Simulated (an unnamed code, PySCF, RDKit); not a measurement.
Isomers of C5H10. Gas-phase values, no solvent. One relaxed conformer stands for each flexible species; it need not be the lowest. Strings in code marks are SMILES.

Quantity: electronic energy of isomers of C5H10 relative to `C1CCCC1`, in kJ/mol. Force-field values (RDKit) are differences of steric energies, which aren't made for comparing isomers with other bonds.

Level 1: frozen-core CCSD(T)/cc-pVDZ // PBE0-D3(BJ)/def2-TZVP (unnamed code)
Level 2: B3LYP/cc-pVTZ // PBE0-D3(BJ)/def2-TZVP (unnamed code)
Level 3: SVWN5/6-31G* // PBE0-D3(BJ)/def2-TZVP (PySCF)
Level 4: UFF, relaxed from the DFT geometry (RDKit)

| species | level 1 | level 2 | level 3 | level 4 |
|---|---|---|---|---|
| `C=CCCC` (C–C–C–C torsion -119°, C–C–C–C torsion -178°) | 64.4 | ? | 100.2 | -34.01 |
| `CC=C(C)C` | 49.3 | 25.14 | 66.5 | -26.02 |
| `C/C=C\CC` (C–C–C–C torsion 118°) | 61.5 | 37.32 | 87.9 | -25.72 |
| `CC1(C)CC1` | 79.4 | ? | 79.8 | ? |
| `C[C@@H]1C[C@H]1C` | 83.4 | 67.7 | 83.3 | ? |
| `C=C(C)CC` (C–C–C–C torsion 117°) | 53.7 | ? | 81.6 | ? |
| `C/C=C/CC` (C–C–C–C torsion 119°) | 55.4 | 31.38 | 84.0 | -35.35 |
| `CCC1CC1` (C–C–C–C torsion 154°) | 90.3 | 74.0 | 92.3 | 1090.2 |
| `C=CC(C)C` (C–C–C–C torsion 118°) | 58.9 | 43.0 | 95.3 | -28.06 |
| `C[C@@H]1C[C@@H]1C` | ? | 73.6 | ? | ? |
| `CC1CCC1` | 73.0 | ? | 74.8 | ? |

Task: Some entries are withheld; supply them.

Result: 
- `C=CCCC` (C–C–C–C torsion -119°, C–C–C–C torsion -178°), level 2: 43.9
- `CC1(C)CC1`, level 2: 67.5
- `CC1(C)CC1`, level 4: 1107.0
- `C[C@@H]1C[C@H]1C`, level 4: 1103.6
- `C=C(C)CC` (C–C–C–C torsion 117°), level 2: 34.04
- `C=C(C)CC` (C–C–C–C torsion 117°), level 4: -30.48
- `C[C@@H]1C[C@@H]1C`, level 1: 89.0
- `C[C@@H]1C[C@@H]1C`, level 3: 87.7
- `C[C@@H]1C[C@@H]1C`, level 4: 1117.5
- `CC1CCC1`, level 2: 70.3
- `CC1CCC1`, level 4: 243.5
